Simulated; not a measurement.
The gradient vanishes at this geometry of [H6NSi2]+ (point group Cs).

```xyz
9

Si    -1.7213    -0.1367     0.0000
N     -0.2548     0.6534     0.0000
Si     1.4749    -0.1678     0.0000
H     -2.9860     0.6360     0.0000
H     -1.7281    -1.6146     0.0000
H     -0.2737     1.6827     0.0000
H      2.8316    -0.8478     0.0000
H      1.9831     1.2539     0.0000
H      0.6742    -1.4592     0.0000
```
Charge +1, spin multiplicity 1.

A frequency calculation with PBE/def2-TZVP, restricted follows. What does it show?

First-order saddle, 1091i cm⁻¹. Vibrational wavenumbers (cm⁻¹): 1091i, 161, 187, 296, 392, 581, 645, 784, 789, 824, 870, 955, 1115, 1145, 1288, 1993, 2051, 2077, 2229, 2290, 3380. The lowest imaginary mode moves mainly H7, H8, H9. Stepping along it and relaxing lowers the energy by 2.70 eV: the bonds are kept (that point against this one: N–Si 1.65/1.83 against 1.67/1.91 Å; sorted bond angles differing by up to 60°), and the point group is then Cs (minimum).
